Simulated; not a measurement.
Values are calculated unless marked as measured or tabulated.
Ionisation ladder of lanthanum, from La to La12+. Each ion is in the ground configuration listed by NIST, and IE = E(next ion) - E(this ion). Level of theory: scalar-relativistic Kohn-Sham, PBE, spin-polarised, spherical densities, finite nucleus; open shells are filled with parallel spins first (spin-orbit coupling, left out, can overturn this in heavy ions); Fermi nuclear charge, rms radius 4.855 fm (a radial shooting solver on a logarithmic mesh with Libxc functionals).

species      configuration  E (hartree)  IE, Delta-SCF (eV)  -e(HOMO) (eV)     HOMO  <r> HOMO (bohr)  IE, NIST (eV)       kind  error (eV)
La            [Xe] 5d1 6s2   -8492.9162               5.583          3.306    5d up             2.97          5.577       exp.      +0.006
La+               [Xe] 5d2   -8492.7110              11.218          7.620    5d up             2.87         11.185       exp.      +0.033
La2+              [Xe] 5d1   -8492.2987              19.124         15.012    5d up             2.58         19.177       exp.      -0.054
La3+                  [Xe]   -8491.5960              50.587         44.744       5p             1.76           50.0  semi-emp.      +0.637
La4+     [Kr] 4d10 5s2 5p5   -8489.7369              62.536         56.527  5p down             1.71             62  semi-emp.      +0.936
La5+     [Kr] 4d10 5s2 5p4   -8487.4388              74.751         68.629  5p down             1.67             74     theory      +0.751
La6+     [Kr] 4d10 5s2 5p3   -8484.6917              91.151         84.529    5p up             1.62             88     theory      +3.151
La7+     [Kr] 4d10 5s2 5p2   -8481.3420              104.59         97.873    5p up             1.58            105     theory        -0.4
La8+     [Kr] 4d10 5s2 5p1   -8477.4984              118.16         111.39    5p up             1.55            119     theory        -0.8
La9+         [Kr] 4d10 5s2   -8473.1562              153.22         145.69       5s             1.40            151  semi-emp.        +1.8
La10+        [Kr] 4d10 5s1   -8467.5256              170.22         162.50    5s up             1.37          168.8  semi-emp.        +1.5
La11+            [Kr] 4d10   -8461.2700              277.28         263.34       4d            0.745            275     theory        +2.3
La12+             [Kr] 4d9   -8451.0802              305.77         291.51  4d down            0.733            303     theory        +2.8

Reference values: NIST Atomic Spectra Database (exp. = measured, semi-emp. = semi-empirical, theory = theoretical value adopted there). Errors are taken from the NIST values before rounding. The ionisation energy per charge of the ion left behind rises most, in proportion, at La3+ ([Xe]), from 6.375 to 12.647 eV. Against the entries that are not theoretical the mean signed error is +0.7 % and the largest +1.5 %. Open shells are spherical and high-spin; term and fine-structure splittings are not resolved. Spin-orbit splitting is averaged out at the scalar-relativistic level.

Time and hardware: 14 timed runs behind this took 0.23 to 5.5 s of wall time each (median 0.28 s), on one thread (processor not recorded).
